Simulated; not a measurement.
Series: H-ended Si nanodots. Isolated molecules, 0 K electronic values unless said otherwise. Each species was relaxed from one start; no search for lower structures was made at this level. Strings in code marks are SMILES.

Level of theory: the program with PBE-D3(BJ)/def2-SVP.

```tsv
species	HOMO (eV)	LUMO (eV)	dipole moment (D)	vertical ionisation energy (Delta-SCF) (eV)
Si10H16 nanodot `[SiH2]1[SiH]2[SiH2][SiH]3[SiH2][SiH]1[SiH2][SiH]([SiH2]2)[SiH2]3`	[?]	-1.83	[?]	8.60
Si14H20 nanodot `[SiH2]1[SiH]2[SiH2][SiH]3[SiH]4[SiH2][SiH]5[SiH2][SiH]([SiH]14)[SiH]([SiH2]2)[SiH]3[SiH2]5`	-6.34	-1.91	[?]	7.99
Si17H36 nanodot	-6.45	-2.06	–	8.02
Si26H32 nanodot	-6.16	-2.13	0.00	7.50
```

Q: What belongs in the gaps?

A: 
- Si10H16 nanodot `[SiH2]1[SiH]2[SiH2][SiH]3[SiH2][SiH]1[SiH2][SiH]([SiH2]2)[SiH2]3`, HOMO (eV): -6.78
- Si10H16 nanodot `[SiH2]1[SiH]2[SiH2][SiH]3[SiH2][SiH]1[SiH2][SiH]([SiH2]2)[SiH2]3`, dipole moment (D): 0.00
- Si14H20 nanodot `[SiH2]1[SiH]2[SiH2][SiH]3[SiH]4[SiH2][SiH]5[SiH2][SiH]([SiH]14)[SiH]([SiH2]2)[SiH]3[SiH2]5`, dipole moment (D): 0.00
